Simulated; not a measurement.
The nuclear charge of neutral americium is varied continuously with 95 electrons held in [Rn] 5f7 7s2. All-electron calculation, Dirac Kohn-Sham, BLYP, spin-unpolarised, spherical densities, finite nucleus; open shells fill j = l - 1/2 first; Fermi nuclear charge, rms radius 5.9048 fm. Program: a radial shooting solver on a logarithmic mesh with Libxc functionals. By the Hellmann-Feynman theorem dE/dZ = E(electron-nucleus)/Z, the electronic potential at the nucleus (averaged over a nucleus of fixed radius).

| Z | E (hartree) | E(electron-nucleus)/Z (hartree) | HOMO | e(HOMO) (eV) | <r> HOMO (bohr) |
|---|---|---|---|---|---|
| 95 | -30497.5155 | -834.551 | 5f7/2 | -1.416 | 1.432 |
| 95.25 | -30706.6537 | -838.557 | 5f7/2 | -4.030 | 1.370 |
| 95.5 | -30916.7947 | -842.573 | 7s1/2 | -6.878 | 3.749 |
| 95.75 | -31127.9414 | -846.603 | 7s1/2 | -8.596 | 3.611 |
| 96 | -31340.0971 | -850.645 | 7s1/2 | -10.406 | 3.488 |

 No converged solution with all levels bound was reached at Z = 94.75.

Time and hardware: 6 timed runs behind this (1 unconverged or failed) lasted 0.21 to 0.6 s of wall time each (median 0.22 s), on one thread (processor not recorded).
